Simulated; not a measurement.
The numbers below are computed, except where a source is named.
All-electron atom: neutral moscovium in [Rn] 5f14 6d10 7s1.5 7p3.5 (fractional occupations, a model configuration). Level of theory: non-relativistic Kohn-Sham, exchange-only PBE, spin-polarised, spherical densities, point nucleus; open shells are filled with parallel spins first (spin-orbit coupling, left out, can overturn this in heavy ions); relativity is left out, which matters for an element this heavy (a radial shooting solver on a logarithmic mesh with Libxc functionals).

Normalised radial functions P(r) = r R(r), r in bohr:

r,6d down,7s up
0.0026,0.0002,0.0397
0.003609,0.0005,0.0483
0.005011,0.0013,0.0553
0.0069,0.0033,0.0573
0.009579,0.0079,0.0494
0.0133,0.0183,0.0259
0.01831,0.0395,-0.0140
0.02542,0.0805,-0.0630
0.03529,0.1465,-0.0917
0.0486,0.2243,-0.0616
0.06746,0.2664,0.0380
0.0929,0.1818,0.1239
0.129,-0.0776,0.0641
0.179,-0.3372,-0.1217
0.2465,-0.2459,-0.1425
0.3422,0.2441,0.1182
0.4751,0.5183,0.2171
0.6543,0.0694,-0.1155
0.9083,-0.6925,-0.3569
1.261,-0.9905,-0.0277
1.736,-0.7299,0.4993
2.41,-0.3275,0.7153
3.319,-0.0936,0.5391
4.608,-0.0148,0.2388
6.397,-0.0012,0.0613
8.809,0.0000,0.0086
12.23,0.0000,0.0005

6d down: eigenvalue -27.312 eV, 3 radial nodes at r = 0.119, 0.295, 0.674 bohr, <r> = 1.41 bohr, 90 % of the charge inside 2.06 bohr. 7s up: eigenvalue -10.364 eV, 6 radial nodes at r = 0.0166, 0.0605, 0.145, 0.301, 0.599, 1.28 bohr, <r> = 2.73 bohr, 90 % of the charge inside 3.95 bohr.

Time and hardware: the run behind this took 0.39 s of wall time on one thread (processor not recorded).
